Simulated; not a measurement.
Basis sets compared for MoCp2(NMe) (C₁₁H₁₃MoN). Total charge 0; singlet. Geometry PBE-D4/def2-SVP. The program on 6 threads of Arm Neoverse V2 on a shared host; times are rough, and most runs start from earlier orbitals.

| atom | x (Å) | y (Å) | z (Å) |
| --- | --- | --- | --- |
| Mo1 | -0.0705 | -0.0400 | -0.1253 |
| C2 | 1.8389 | 0.8622 | 1.2086 |
| C3 | 2.1558 | 0.7024 | -0.1870 |
| C4 | 2.1118 | -0.7071 | -0.4567 |
| C5 | 1.6557 | -1.3943 | 0.7175 |
| C6 | 1.5356 | -0.4021 | 1.7536 |
| H7 | 1.7908 | 1.8192 | 1.7408 |
| H8 | 2.5065 | 1.4901 | -0.8631 |
| H9 | 2.3305 | -1.1764 | -1.4232 |
| H10 | 1.5551 | -2.4777 | 0.8472 |
| H11 | 1.2108 | -0.5974 | 2.7821 |
| C12 | -1.4322 | 0.4516 | 2.0074 |
| C13 | -2.1073 | -0.3479 | 1.0110 |
| C14 | -2.2887 | 0.4967 | -0.1367 |
| C15 | -1.5986 | 1.7365 | 0.0868 |
| C16 | -1.1263 | 1.7038 | 1.4521 |
| H17 | -1.1476 | 0.1052 | 3.0083 |
| H18 | -2.5528 | -1.3359 | 1.1740 |
| H19 | -2.8135 | 0.2171 | -1.0559 |
| H20 | -1.5903 | 2.6101 | -0.5748 |
| H21 | -0.5626 | 2.5053 | 1.9446 |
| N22 | -0.3082 | -0.6854 | -1.7263 |
| C23 | -0.2809 | -1.2587 | -3.0157 |
| H24 | 0.7347 | -1.6553 | -3.2692 |
| H25 | -0.9975 | -2.1087 | -3.1007 |
| H26 | -0.5492 | -0.5132 | -3.7994 |

In the def2 sets Mo takes a core potential; there is no spin–orbit coupling. The restricted singlet is unstable towards broken spin symmetry in Hartree–Fock (as tested in another run); at PBE-D4/def2-SVP, PBE-D4/def2-TZVP, PBE0-D4/def2-SVP, PBE0-D4/def2-TZVP this wasn't settled.

Binding counts from free atoms (Mo septet, C triplet, H doublet, N quartet) in the same basis, without a counterpoise term.

```tsv
level	functions	energy (Eh)	HOMO (eV)	LUMO (eV)	binding per atom (eV)	wall time
PBE-D4/def2-SVP	264	-549.0633	-3.57	-1.30	4.97	4.8 s
PBE0-D4/def2-SVP	264	-549.0580	-4.79	-0.37	4.84	8.5 s
```

Q: Estimate the rows for PBE-D4/def2-TZVP, PBE0-D4/def2-TZVP.

A: 
| level | functions | energy (Eh) | HOMO (eV) | LUMO (eV) | binding per atom (eV) | wall time |
| --- | --- | --- | --- | --- | --- | --- |
| PBE-D4/def2-TZVP | 490 | -549.5971 | -3.65 | -1.38 | 4.91 | 11 s |
| PBE0-D4/def2-TZVP | 490 | -549.5870 | -4.81 | -0.42 | 4.78 | 22 s |
